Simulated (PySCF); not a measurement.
Isomers of C3H8OSi.

All values: CAM-B3LYP/def2-SVPD (PySCF) at GFN2-xTB geometries, gas phase, one conformer each. Core orbitals are frozen in the response; Δα² is half the sum of the squared differences of the principal polarisabilities.

(1) Rank by polarisability anisotropy Δα, highest first.
A. `[CH2:1]=[C:2]([CH3:3])[O:4][SiH3:5]` with C1–C2–O4–Si5 1°
B. `[OH:1][SiH:2]1[CH2:3][CH2:4][CH2:5]1` with H–O1–Si2–C3 46°, O1–Si2–C3–C4 -126°, Si2–C3–C4–C5 11°, C3–C4–C5–Si2 -11°, O1–Si2–C5–C4 126°
C. `[CH2:1]=[C:2]([CH3:3])[SiH2:4][OH:5]` with C1–C2–Si4–O5 -4°, C2–Si4–O5–H -52°
D. `[CH3:1][CH2:2][C:3](=[O:4])[SiH3:5]` with C1–C2–C3–O4 -127°
E. `[CH2:1]=[CH:2][CH2:3][SiH2:4][OH:5]` with C1–C2–C3–Si4 -97°, C2–C3–Si4–O5 59°, C3–Si4–O5–H -34°

(2) Rank by dipole moment, highest first.
A. `[OH:1][SiH:2]1[CH2:3][CH2:4][CH2:5]1` with H–O1–Si2–C3 46°, O1–Si2–C3–C4 -126°, Si2–C3–C4–C5 11°, C3–C4–C5–Si2 -11°, O1–Si2–C5–C4 126°
B. `[CH3:1][CH2:2][C:3](=[O:4])[SiH3:5]` with C1–C2–C3–O4 -127°
C. `[CH2:1]=[C:2]([CH3:3])[O:4][SiH3:5]` with C1–C2–O4–Si5 1°
D. `[CH2:1]=[C:2]([CH3:3])[SiH2:4][OH:5]` with C1–C2–Si4–O5 -4°, C2–Si4–O5–H -52°

Results:

(1) E (3.31 Å³), C (3.04 Å³), A (2.76 Å³), D (2.36 Å³), B (1.71 Å³).

(2) B (2.85 D), D (1.61 D), A (1.42 D), C (0.19 D).

All values together:

```tsv
SMILES	μ (D)	HOMO (eV)	LUMO (eV)	α (Å³)	Δα (Å³)
O[SiH]1CCC1	1.42	-8.95	0.90	9.23	1.71
CCC(=O)[SiH3]	2.85	-8.27	-0.03	9.93	2.36
C=C(C)O[SiH3]	0.19	-8.19	1.09	9.88	2.76
C=C(C)[SiH2]O	1.61	-8.94	0.81	9.83	3.04
C=CC[SiH2]O	1.48	-8.62	0.99	9.90	3.31
```

Conformers: `[OH:1][SiH:2]1[CH2:3][CH2:4][CH2:5]1` with H–O1–Si2–C3 46°, O1–Si2–C3–C4 -126°, Si2–C3–C4–C5 11°, C3–C4–C5–Si2 -11°, O1–Si2–C5–C4 126°; `[CH3:1][CH2:2][C:3](=[O:4])[SiH3:5]` with C1–C2–C3–O4 -127°; `[CH2:1]=[C:2]([CH3:3])[O:4][SiH3:5]` with C1–C2–O4–Si5 1°; `[CH2:1]=[C:2]([CH3:3])[SiH2:4][OH:5]` with C1–C2–Si4–O5 -4°, C2–Si4–O5–H -52°; `[CH2:1]=[CH:2][CH2:3][SiH2:4][OH:5]` with C1–C2–C3–Si4 -97°, C2–C3–Si4–O5 59°, C3–Si4–O5–H -34°.

Cost: 5 timed runs behind this (TDDFT CAM-B3LYP/def2-SVPD; inputs of 13 atoms) took 27 to 76 s of wall time each (median 63 s), on one thread of Arm Neoverse V2 or Intel Xeon at 2.5 GHz. The hosts were shared, so the times are rough.
